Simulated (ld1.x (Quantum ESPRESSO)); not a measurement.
**Cutoff test, osmium, TM**

Os, norm-conserving Troullier–Martins (Kleinman–Bylander form), made with ld1.x (Quantum ESPRESSO) 7.5 (revPBE, scalar-relativistic). Core [Kr] 4d10 4f14, reference 5s2 5p6 5d6 6s1 6p0 (charge +1). Waves: 5p (bound): rc 1.22 bohr; 5d (bound): rc 2.05 bohr; 5s (bound): rc 1.40 bohr. Local part: the s channel. Core correction: none.

Occupied shells without a wave of their own: 6s. They enter only through the test configuration that unscreens the potential.

The pseudo-atom Hamiltonian at the reference potential is diagonalised in spherical Bessel functions j_l(qr) that vanish at 20 bohr, with q² up to the cutoff. All-electron valence levels (Ry): 5p -4.3253, 6p -0.5157, 5d -1.0342, 5s -7.3142, 6s -0.9577.

Q: How do the lowest levels (Ry) of each channel move with the cutoff, and are there ghosts?

A:

```
cutoff (Ry)     p #1     p #2     p #3     d #1     d #2     s #1     s #2     f #1    f #2  Σ f·Δε (mRy)
          8  -3.3689  -0.4220  -0.1306  -0.5664  -0.1370  -6.8692  -0.9388  -0.0609  0.0299        9534.0
         21  -4.1638  -0.5082  -0.1523  -0.9877  -0.1689  -7.0762  -1.0023  -0.0611  0.0292        1759.1
         45  -4.2854  -0.5157  -0.1540  -1.0341  -0.1717  -7.2927  -1.0343  -0.0611  0.0290         285.9
         70  -4.3198  -0.5192  -0.1548  -1.0342  -0.1717  -7.3069  -1.0356  -0.0611  0.0290          49.5
        120  -4.3246  -0.5195  -0.1549  -1.0342  -0.1717  -7.3136  -1.0370  -0.0611  0.0290           5.9
        230  -4.3253  -0.5196  -0.1549  -1.0342  -0.1717  -7.3142  -1.0370  -0.0611  0.0290           0.1
        400  -4.3253  -0.5196  -0.1549  -1.0342  -0.1717  -7.3142  -1.0371  -0.0611  0.0290           0.0
```

Result: no extra level below or beside the all-electron valence levels (p, d, s, f tested); 10 mRy is reached at 120 Ry and 1 mRy at 180 Ry.

The potential misses its own reference levels by up to 1.1 eV, so it is not fit for use. Its largest configuration-test error is -1717 meV.

The run behind this took 2.1 s on one thread (processor not recorded).
